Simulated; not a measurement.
`FCOB[SiH3]` + `[OH][GaH2]` → `[SiH3][O][GaH2]` + `BOCF` at 500 K and 1 bar (cleavage of the Si–B bond).

Computed with an electronic-structure code on PBE0-D4/def2-TZVP structures; ΔE is electronic, products minus reactants. CCSD(T)/CBS is the MP2 limit (def2-TZVPP, def2-QZVPP) plus CCSD(T) − MP2 in def2-TZVPP, frozen cores. For Ga outer-core shells are correlated without core-valence functions, which leaves a few kJ/mol of doubt a bond. Scalar relativity is left out up to krypton. One conformer a species, not always the lowest.

```tsv
species	CCSD(T)/CBS energy (Eh)	H − E (kJ/mol)	S (J/(mol·K))
`FCOB[SiH3]`	-530.50561	239.2	417.2
`[OH][GaH2]`	-2000.92981	96.0	296.8
`[SiH3][O][GaH2]`	-2291.24790	151.4	384.6
`BOCF`	-240.23545	181.4	330.8
```

H − E and S are ideal-gas, rigid-rotor, harmonic terms from PBE0-D4/def2-TZVP, for one conformer and one mirror image of each species. 1 Eh = 2625.50 kJ/mol, R = 8.31446 J/(mol·K).

Question: By hand: ΔE, ΔH, ΔS and ΔG.

Answer: ΔE = (-2291.24790) + (-240.23545) − (-530.50561) − (-2000.92981) = -0.04793 Eh = -125.8 kJ/mol. Δ(H − E) = 151.4 + 181.4 − 239.2 − 96.0 = -2.4, so ΔH = -128.2 kJ/mol. ΔS = 384.6 + 330.8 − 417.2 − 296.8 = 1.4 J/(mol·K). ΔG = -128.2 − 500 × (1.4)/1000 = -128.9 kJ/mol.

Question: By hand: the equilibrium constant, and the temperature at which ΔG would vanish if ΔH and ΔS stayed fixed.

Answer: log₁₀ K = −ΔG/(RT ln 10) = 13.5. ΔH and −TΔS have one sign here, so there is no such temperature. One of them is within its doubt of zero, so this could turn.

The number of gas molecules stays the same, so ΔS is small and ΔH decides. A doubt of 5 kJ/mol in ΔE shifts log₁₀ K by 0.5 here. Other conformers and mirror images would add mixing entropy, several J/(mol·K) or more a flexible species. Modes under 60 cm⁻¹, often nearly free rotors, make the harmonic entropy too high. These are equilibria of isolated gas molecules and say nothing of rates. Largest T1 diagnostic: 0.015 (customary marks: 0.02 for closed shells, 0.045 for open ones).

Wall-clock times of runs on species here (5 to 11 atoms): PBE0-D4/def2-TZVPP single point (4 runs), 1.8 to 2.3 s each; MP2/def2-QZVPP single point (3 runs), 9.5 to 24 s each; PBE0-D4/def2-TZVP relaxation (4 runs), 13 to 61 s each; PBE0-D4/def2-TZVP vibrational analysis (4 runs), 48 s to 2.7 min each. They ran on 2 to 4 threads of various AMD EPYC and Arm Neoverse processors (where recorded). Some hosts were shared, and the program was a development build.
